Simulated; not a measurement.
I5+, configuration [Kr] 4d9 5s2 5d1 (not the ground configuration).

All-electron calculation, non-relativistic Kohn-Sham, TPSS, spin-polarised, spherical densities, point nucleus; open shells are filled with parallel spins first (spin-orbit coupling, left out, can overturn this in heavy ions); meta-GGA in the generalised Kohn-Sham scheme; relativity is left out, which matters for an element this heavy. Program: a radial shooting solver on a logarithmic mesh with Libxc functionals.

Energy parts (hartree):
total: -6911.95900
kinetic: 6909.58663
electron-nucleus: -16285.08759
Hartree: 2637.21519
exchange-correlation: -173.67323

Orbitals (lengths in bohr, moments of r in powers of bohr; r(90%) holds 90 % of the orbital's charge):
| orbital | occ. | eigenvalue (hartree) | <r^2> | r(90%) |
|---|---|---|---|---|
| 1s down | 1 | -1166.833 | 0.001099 | 0.0510 |
| 1s up | 1 | -1166.832 | 0.001099 | 0.0510 |
| 2s up | 1 | -178.0848 | 0.01788 | 0.190 |
| 2s down | 1 | -178.0701 | 0.01788 | 0.190 |
| 2p up | 3 | -167.4228 | 0.01343 | 0.170 |
| 2p down | 3 | -167.4118 | 0.01343 | 0.170 |
| 3s up | 1 | -38.04069 | 0.1223 | 0.480 |
| 3s down | 1 | -38.03583 | 0.1223 | 0.480 |
| 3p up | 3 | -33.55540 | 0.1171 | 0.476 |
| 3p down | 3 | -33.54837 | 0.1170 | 0.476 |
| 3d up | 5 | -25.26050 | 0.09853 | 0.453 |
| 3d down | 5 | -25.24696 | 0.09851 | 0.452 |
| 4s up | 1 | -8.74158 | 0.6577 | 1.10 |
| 4s down | 1 | -8.69529 | 0.6581 | 1.10 |
| 4p up | 3 | -7.15864 | 0.7188 | 1.16 |
| 4p down | 3 | -7.11272 | 0.7195 | 1.16 |
| 4d up | 5 | -4.44873 | 0.9083 | 1.33 |
| 4d down | 4 | -4.40409 | 0.9093 | 1.33 |
| 5s up | 1 | -2.62992 | 3.447 | 2.49 |
| 5s down | 1 | -2.57853 | 3.428 | 2.48 |
| 5p up | 0 | -2.18583 | 4.129 | 2.73 |
| 5p down | 0 | -2.13223 | 4.130 | 2.74 |
| 4f up | 0 | -1.56899 | 2.359 | 2.30 |
| 4f down | 0 | -1.52546 | 2.347 | 2.30 |
| 5d up | 1 | -1.49992 | 6.251 | 3.39 |
| 5d down | 0 | -1.44961 | 6.355 | 3.42 |
| 6s up | 0 | -1.21758 | 12.68 | 4.70 |
| 6s down | 0 | -1.18669 | 12.51 | 4.67 |
| 6d up | 0 | -0.79785 | 22.12 | 6.21 |

The highest occupied level is 5d up at -40.815 eV. The configuration is held as typed, so some empty levels lie below it. Virial ratio -V/T = 2.00034. The density falls to 0.001 e/bohr^3 at r = 3.57 bohr.

Cost: the calculation behind this took 0.22 s of wall time on one thread (processor not recorded).
